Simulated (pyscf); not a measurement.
# Group migration: `[O]=[WH](=[O])[O][SiH3]` -> `[O]=[WH](=[O])[O][SiH3]`

Gas phase, singlet surface, charge 0. Bonds broken: O1–Si5. Bonds formed: O4–Si5. Optimised with ωB97X-D3(BJ)/def2-SVP in PySCF.

Transition state (Å):

```xyz
9

O     -0.7354     1.4367     0.0329
W      0.8341     0.6863     0.4272
O      1.8850     0.5208    -0.8928
O      0.1574    -0.8497     1.0315
Si    -1.6930    -0.0639     0.9694
H      1.6875     1.5541     1.6503
H     -1.7644    -0.6825    -0.3834
H     -3.0927    -0.4066     1.4351
H     -1.2823     0.6472     2.2305
```

One imaginary mode, 568i cm⁻¹; descent along it reached the two sides named.

```tsv
bond	change	reactant side (Å)	saddle	product side
O1–Si5	breaks	1.684	2.011	4.4
O4–Si5	forms	4.3	2.011	1.684
```

Electronic energies relative to the reactant's lowest minimum found (kcal/mol):

```json
[
 {"level": "ωB97X-D3(BJ)/def2-TZVP", "barrier": "52.0", "reaction energy": "0.0", "reverse barrier": "52.0"},
 {"level": "PBE/def2-TZVP", "barrier": "50.7", "reaction energy": "0.0", "reverse barrier": "50.7"},
 {"level": "r²SCAN/def2-TZVP", "barrier": "53.6", "reaction energy": "0.0", "reverse barrier": "53.6"},
 {"level": "B3LYP-D3(BJ)/def2-TZVP", "barrier": "57.8", "reaction energy": "0.0", "reverse barrier": "57.8"},
 {"level": "PBE0-D3(BJ)/def2-TZVP", "barrier": "54.2", "reaction energy": "0.0", "reverse barrier": "54.2"},
 {"level": "M06-2X/def2-TZVP", "barrier": "57.6", "reaction energy": "0.0", "reverse barrier": "57.6"},
 {"level": "ωB97M-D3(BJ)/def2-TZVP", "barrier": "56.3", "reaction energy": "0.0", "reverse barrier": "56.3"},
 {"level": "HF/def2-TZVP", "barrier": "73.3", "reaction energy": "0.0", "reverse barrier": "73.3"}
]
```

With ωB97M-D3(BJ)/def2-TZVP energies and thermal terms (ideal gas, 1 atm, RRHO with modes under 100 cm⁻¹ raised to 100, one conformer, R ln 2 for chiral ones without a mode under 150 cm⁻¹), in kcal/mol:

```
T (K)   ΔH‡   ΔG‡   ΔH   ΔG
-----  ----  ----  ---  ---
298    55.5  57.5  0.0  0.0
600    54.8  59.8  0.0  0.0
900    54.2  62.4  0.0  0.0
1200   53.6  65.2  0.0  0.0
```

At the saddle there is also a short Si–W contact that neither side keeps, as the silyl group bridges two oxygens bound to the same tungsten. One saddle was located; it need not be the lowest between these sides. Elements past Kr carry the def2 core potentials, without spin-orbit coupling.
